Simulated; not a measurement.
N V, configuration [He] 2s1 (the NIST ground configuration). All-electron calculation, Dirac Kohn-Sham, AM05, spin-unpolarised, spherical densities, point nucleus. Program: a radial shooting solver on a logarithmic mesh with Libxc functionals.

Radial electron density D(r) = 4 pi r^2 rho(r):

r (bohr),D(r) (e/bohr)
0.009666,0.2109
0.01064,0.2520
0.01181,0.3052
0.013,0.3636
0.01431,0.4325
0.01587,0.5208
0.01747,0.6170
0.01923,0.7292
0.02117,0.8598
0.02349,1.025
0.02586,1.201
0.02846,1.403
0.03158,1.653
0.03477,1.916
0.03827,2.210
0.04246,2.566
0.04674,2.929
0.05145,3.324
0.05709,3.784
0.06284,4.233
0.06917,4.697
0.07676,5.207
0.08449,5.670
0.093,6.109
0.1032,6.538
0.1136,6.868
0.125,7.114
0.1387,7.263
0.1527,7.273
0.1681,7.149
0.1851,6.884
0.2053,6.443
0.226,5.907
0.2488,5.273
0.2761,4.514
0.3039,3.789
0.3345,3.087
0.3712,2.399
0.4086,1.867
0.4497,1.457
0.499,1.159
0.5493,1.010
0.6046,0.9589
0.6709,0.9791
0.7385,1.029
0.8129,1.072
0.902,1.080
0.9929,1.035
1.093,0.9382
1.213,0.7862
1.335,0.6227
1.469,0.4590
1.617,0.3132
1.795,0.1885
1.976,0.1074
2.175,0.05548
2.413,0.02404
2.656,0.009837
2.924,0.003541
3.244,0.0009991
3.571,0.0002646

D(r) has 2 maxima, at r = 0.147, 0.874 bohr, and minima at 0.614 bohr, inside which lie 2.09 electrons.

Cost: the calculation behind this took 0.05 s of wall time on one thread (processor not recorded).
